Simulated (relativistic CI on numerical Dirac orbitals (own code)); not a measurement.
# Calculated levels, Es78+

These numbers are calculated, not measured: Dirac-Coulomb-Breit CI, orbitals from a KLI potential per configuration, model QED (radiative potential, 1s self-energy scaled to tabulated hydrogen-like ionisation energies), unscaled Slater integrals (own radial code, finite nucleus).

Configurations in the expansion (outside the closed core [Ne]): 3s2 3p6 3d3, 3s2 3p5 3d4, 3s 3p6 3d4, 3s2 3p6 3d2 4s, 3s2 3p6 3d2 4p, 3s2 3p6 3d2 4d, 3s2 3p5 3d3 4s, 3s2 3p6 3d2 4f, 3s2 3p5 3d3 4p, 3s2 3p6 3d 4s 4p, 3s 3p6 3d3 4s, 3s2 3p6 3d2 5s, 3s2 3p6 3d2 5p, 3s 3p6 3d3 4p, 3s2 3p6 3d 4p 4d, 3p6 3d4 4p, 3s2 3p6 3d2 5d, 3s2 3p6 3d2 5f, 3s 3p6 3d2 4s 4p, 3p6 3d5, 3p5 3d6, 3p5 3d5 4s, 3s2 3p6 3d 4s2, 3s2 3p6 4s2 4p, 3s2 3p6 4s2 4d, 3s2 3p6 3d 4s 4d, 3s2 3p6 4s 4p 4d, 3s2 3p6 4s 4d2, 3s2 3p5 3d 4s2 4d, 3s2 3p6 3d 4p2, 3s2 3p6 4s 4p2, 3s2 3p6 4p3, 3s2 3p6 4p2 4d, 3s2 3p5 3d 4s 4p2, 3p6 3d4 4s, 3p5 3d4 4s2, 3s 3p6 3d2 4s2, 3s 3p6 3d 4s2 4p, 3s 3p6 3d 4s2 4d. Double excitations out of closed p, d and f shells are left out; levels of such configurations are missing from the list, as are those of other unlisted configurations, and high levels can miss mixing partners. These lack a partner that the ground configuration has and come out too high: 3s2 3p5 3d3 4p.

The lowest level is 3s2 3p6 3d3 2D_3/2, with 44 % of that term; Hund's rules for 3s2 3p6 3d3 give 4F with J = 3/2, of which the calculation keeps J, while another term leads.

```csv
No.,Configuration,Term,J,E (eV),%,Next component (%),Landé g
1,3s2 3p6 3d3,2D,3/2,0.000,44,37 4F,0.751
2,3s2 3p6 3d3,4F,5/2,275.777,77,20 2D,1.048
3,3s2 3p6 3d3,4P,3/2,284.596,38,35 4F,1.132
4,3s2 3p6 3d3,2H,9/2,287.621,51,40 2G,1.005
5,3s2 3p6 3d3,2G,7/2,289.997,51,25 2F,1.013
6,3s2 3p6 3d3,4P,1/2,292.570,55,45 2P,1.744
7,3s2 3p6 3d3,2D,5/2,330.283,54,25 2F,1.178
8,3s2 3p5 3d4,2P°,3/2,427.028,20,20 4D°,1.348
9,3s2 3p6 3d3,4F,7/2,563.426,74,25 2G,1.127
10,3s2 3p6 3d3,4F,9/2,569.920,47,39 2H,1.112
11,3s2 3p6 3d3,4P,3/2,579.722,40,36 2D,1.071
12,3s2 3p6 3d3,2H,11/2,582.162,100,,1.067
13,3s2 3p6 3d3,2P,1/2,583.951,55,45 4P,1.549
14,3s2 3p6 3d3,4P,5/2,584.247,46,35 2D,1.321
15,3s2 3p6 3d3,2F,7/2,597.483,73,25 2G,1.059
16,3s2 3p6 3d3,2F,5/2,600.074,49,35 2D,1.058
17,3s2 3p6 3d3,2D,3/2,632.138,86,11 2P,0.829
18,3s2 3p5 3d4,4D°,5/2,693.196,30,20 6D°,1.429
19,3s2 3p5 3d4,4P°,1/2,704.480,27,25 2P°,1.673
20,3s2 3p5 3d4,2D°,3/2,705.474,25,22 4F°,1.299
21,3s2 3p5 3d4,4F°,9/2,706.847,26,23 2G°,1.151
22,3s2 3p5 3d4,2F°,7/2,708.083,27,21 4D°,1.157
23,3s2 3p5 3d4,2H°,11/2,710.391,31,29 4G°,1.115
24,3s2 3p5 3d4,2F°,7/2,717.339,21,19 2G°,1.117
25,3s2 3p5 3d4,2F°,5/2,725.887,24,24 2D°,1.043
26,3s2 3p5 3d4,4D°,3/2,733.858,21,17 2D°,1.331
27,3s2 3p5 3d4,2G°,9/2,736.622,33,20 2H°,1.097
28,3s2 3p5 3d4,4D°,5/2,737.146,24,18 2D°,1.221
29,3s2 3p5 3d4,2F°,7/2,743.563,25,23 4F°,1.115
30,3s2 3p5 3d4,4D°,1/2,769.131,41,35 2P°,0.543
31,3s2 3p5 3d4,2F°,5/2,774.737,41,28 4G°,0.868
32,3s2 3p5 3d4,2D°,3/2,784.236,40,30 4F°,0.824
33,3s2 3p6 3d3,2G,9/2,859.233,46,44 4F,1.166
34,3s2 3p6 3d3,2P,3/2,881.047,46,35 2D,1.163
35,3s2 3p6 3d3,2D,5/2,895.754,56,20 2F,1.166
36,3s2 3p5 3d4,6D°,7/2,973.545,29,23 6F°,1.366
37,3s2 3p5 3d4,6D°,9/2,974.475,26,15 4H°,1.229
38,3s2 3p5 3d4,4G°,11/2,981.904,33,22 6F°,1.179
39,3s2 3p5 3d4,4P°,1/2,983.095,32,28 4D°,1.569
40,3s2 3p5 3d4,4F°,3/2,983.965,23,23 2P°,1.336
41,3s2 3p5 3d4,4I°,13/2,986.675,45,42 4H°,1.131
42,3s2 3p5 3d4,6P°,5/2,987.251,24,22 4F°,1.348
43,3s2 3p5 3d4,2K°,15/2,989.135,57,43 4I°,1.100
44,3s2 3p5 3d4,4G°,11/2,991.858,31,27 2I°,1.124
45,3s2 3p5 3d4,4F°,7/2,992.266,21,21 2G°,1.056
```

Energies count from the lowest computed level; ° marks odd parity.

The mean weight of the leading LS term, summed over parents, in these 45 levels is 41 %, and that of the leading jj configuration (from the same eigenvectors) 99 %, so jj coupling describes them better and the LS labels are nominal.

At this charge energies of transitions that change n are usually good to better than 1 %, and those within a shell (Δn = 0) to a few per cent.

LS names give the leading component of a level, which can be under half, so a name can repeat, a term be missing and a line seem to break the LS rules.

Run time: the run behind this took 3.3 s (wall time) on one thread of Arm Neoverse V2. The host was shared with other jobs.
